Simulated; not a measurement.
`[SiH3]O[CH2][ZnH]` and `[SiH3]O[CH2][AlH][Cl]` differ in one atom or group.

PBE0-D4/def2-TZVP geometries, multiplicity 1. Each molecule was computed in one conformer, which needn't be the lowest.

Scalar relativity is left out up to krypton.

```tsv
property	`[SiH3]O[CH2][ZnH]`
LUMO energy (B3LYP/def2-TZVPP) / eV	-0.91
HOMO–LUMO gap (B3LYP/def2-TZVPP) / eV	6.09
HOMO energy (PBE/def2-TZVPP) / eV	-5.99
size of the dipole moment (ωB97M-V/def2-TZVPP) / D	1.18
LUMO energy (PBE/def2-TZVPP) / eV	-1.42
HOMO energy (PBE0/def2-TZVPP) / eV	-7.18
```

(1) What does the change do to each property? (Estimate.)

## Answers

(1) The program gave:
```
                                          property  `[SiH3]O[CH2][AlH][Cl]`  shift
               LUMO energy (B3LYP/def2-TZVPP) / eV                    -1.38  -0.47
             HOMO–LUMO gap (B3LYP/def2-TZVPP) / eV                     6.00  -0.09
                 HOMO energy (PBE/def2-TZVPP) / eV                    -6.27  -0.28
size of the dipole moment (ωB97M-V/def2-TZVPP) / D                     1.96   0.78
                 LUMO energy (PBE/def2-TZVPP) / eV                    -2.06  -0.64
                HOMO energy (PBE0/def2-TZVPP) / eV                    -7.59  -0.41
```

With PBE0 the HOMO falls by 0.41 eV and the LUMO falls by 0.58 eV, so the gap narrows by about 0.17 eV. PBE moves the HOMO by -0.28 eV and ωB97M-V by -0.41 eV. Dipoles are sizes alone; their direction can turn.

B3LYP here is the variant with VWN-RPA as its local correlation; programs differ in this.

Positive LUMOs are unbound, so they and the gaps depend on the basis.

Wall-clock times of runs on species here (10 to 11 atoms): PBE0-D4/def2-TZVPP single point (2 runs), 2.8 to 3.3 s each; B97M-V/def2-TZVPP single point, 10 s; wB97M-V/def2-TZVPP single point (2 runs), 11 to 12 s each; PBE0-D4/def2-TZVP relaxation (2 runs), 26 to 42 s each; PBE0-D4/def2-TZVP vibrational analysis, 2.2 min. They ran on 4 threads of Arm Neoverse V2 (where recorded). Some hosts were shared with other jobs. The program was a development build.
